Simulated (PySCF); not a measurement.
**Computed structure and properties of Ac(HCOO)3**

System: Ac(HCOO)3 (singlet); start: displaced along the imaginary mode (D3). Method: PySCF 2.14.0, RKS PBE, Ac Stuttgart RSC 1997 with ECP60, O def2-SVP, C def2-SVP, H def2-SVP; non-relativistic Hamiltonian with scalar-relativistic core potentials where named; density fitting; no spin-orbit coupling.

Input of the relaxation:

```python
mol = gto.M(atom='''
Ac    -0.00000     0.00000    -0.00000
O      2.28548    -0.25000     1.11858
O      2.28548     0.25000    -1.11858
C      2.89837     0.00000    -0.00000
H      4.01967     0.00000    -0.00000
O     -0.92624     2.10429     1.11858
O     -1.35925     1.85429    -1.11858
C     -1.44919     2.51006    -0.00000
H     -2.00983     3.48113    -0.00000
O     -1.35925    -1.85429     1.11858
O     -0.92623    -2.10429    -1.11858
C     -1.44918    -2.51006     0.00000
H     -2.00983    -3.48113     0.00000''',
    basis={'Ac': 'Stuttgart RSC 1997', 'O': 'def2-SVP', 'C': 'def2-SVP', 'H': 'def2-SVP'},
    ecp={'Ac': 'Stuttgart RSC 1997'},
    charge=0, spin=0)
mf = dft.RKS(mol, xc='PBE')
mf.grids.atom_grid = (50, 194)  # f atoms: unpruned, at least (60, 302)
mf = mf.density_fit()  # fitting sets: Ac AutoAux, O def2-universal-JKFIT, C def2-universal-JKFIT, H def2-universal-JKFIT
mf.conv_tol = 1e-08; mf.max_cycle = 55
mf.kernel(dm0)  # dm0: converged density of the start geometry
# quasi-Newton relaxation in Cartesian coordinates to a largest gradient under 0.00045 Eh/bohr, steps kept in the point group
```

Run from Python with OMP_NUM_THREADS=4; the lines above give its settings. Where DIIS fails, smearing, a level shift and second-order steps follow.
It took 2.4 min on 4 threads of Arm Neoverse V1, on a shared host, from the converged density of the start.

Course of the relaxation:

| step | energy above end (eV) | largest force component within the symmetry (eV/Å) |
| --- | --- | --- |
| 0 | 0.1364 | 1.477 |
| 1 | 0.0240 | 0.597 |
| 2 | 0.0065 | 0.047 |
| 3 | 0.0056 | 0.028 |
| 4 | 0.0032 | 0.059 |
| 5 | 0.0016 | 0.064 |
| 6 | 0.0006 | 0.033 |
| 7 | 0.0002 | 0.025 |
| 8 | 0.0000 | 0.018 |
| 9 | 0.0000 | 0.006 |

Relaxed geometry (D3):

```xyz
13

Ac    0.0000    0.0000    0.0000
O     2.2854   -0.1481    1.1084
O     2.2854    0.1481   -1.1084
C     2.8984    0.0000    0.0000
H     4.0197    0.0000    0.0000
O    -1.0144    2.0532    1.1084
O    -1.2709    1.9051   -1.1084
C    -1.4492    2.5101    0.0000
H    -2.0099    3.4812    0.0000
O    -1.2709   -1.9051    1.1084
O    -1.0144   -2.0532   -1.1084
C    -1.4492   -2.5101    0.0000
H    -2.0099   -3.4812    0.0000
```

| contact | Å |
| --- | --- |
| Ac1–O2 (HCOO) | 2.544 |
| Ac1–O7 (HCOO) | 2.544 |
| Ac1–O10 (HCOO) | 2.544 |

On the finer grid (75, 302):

- HOMO: -7.09 eV
- LUMO: -1.76 eV
- Dipole about the centre of mass: 0.00 D
- Set of Mulliken populations of Ac1 outside the core potential: s 4.32, p 12.21, d 11.04, f 0.43
- D3(BJ) dispersion energy (not in the energies): -0.370 eV

```csv
atom,Mulliken (e),Löwdin (e),spin (e)
Ac1,0.99,0.28,0.00
O2,-0.34,-0.14,0.00
O3,-0.34,-0.14,0.00
C4,0.30,0.16,0.00
H5,0.05,0.04,0.00
O6,-0.34,-0.14,0.00
O7,-0.34,-0.14,0.00
C8,0.30,0.16,0.00
H9,0.05,0.04,0.00
O10,-0.34,-0.14,0.00
O11,-0.34,-0.14,0.00
C12,0.30,0.16,0.00
H13,0.05,0.04,0.00
```

On the grid (50, 194), as all that follows. Harmonic modes: a minimum within the noise of the softest modes; lowest 44 cm⁻¹ (negative: unstable), highest 2943 cm⁻¹, zero-point energy 1.831 eV.

Taking off one HCOO (charge -1, singlet; the rest: singlet) in vacuum, both parts rigid, costs 8.89 eV; the small basis without counterpoise inflates it. Most of it is the attraction of opposite charges; other ways to part are cheaper, and one spin state was tried for the rest.

Rigid scan of HCOO along the line from its metal:

```json
{"distance to the donors' midpoint (Å)": "1.99", "energy (eV)": "0.699"}
{"distance to the donors' midpoint (Å)": "2.09", "energy (eV)": "0.275"}
{"distance to the donors' midpoint (Å)": "2.19", "energy (eV)": "0.061"}
{"distance to the donors' midpoint (Å)": "2.29", "energy (eV)": "0.000"}
{"distance to the donors' midpoint (Å)": "2.39", "energy (eV)": "0.048"}
{"distance to the donors' midpoint (Å)": "2.49", "energy (eV)": "0.171"}
{"distance to the donors' midpoint (Å)": "2.69", "energy (eV)": "0.554"}
{"distance to the donors' midpoint (Å)": "2.99", "energy (eV)": "1.260"}
{"distance to the donors' midpoint (Å)": "3.39", "energy (eV)": "2.183"}
{"distance to the donors' midpoint (Å)": "3.89", "energy (eV)": "3.141"}
```

One start shape was tried, so this needn't be the lowest isomer.
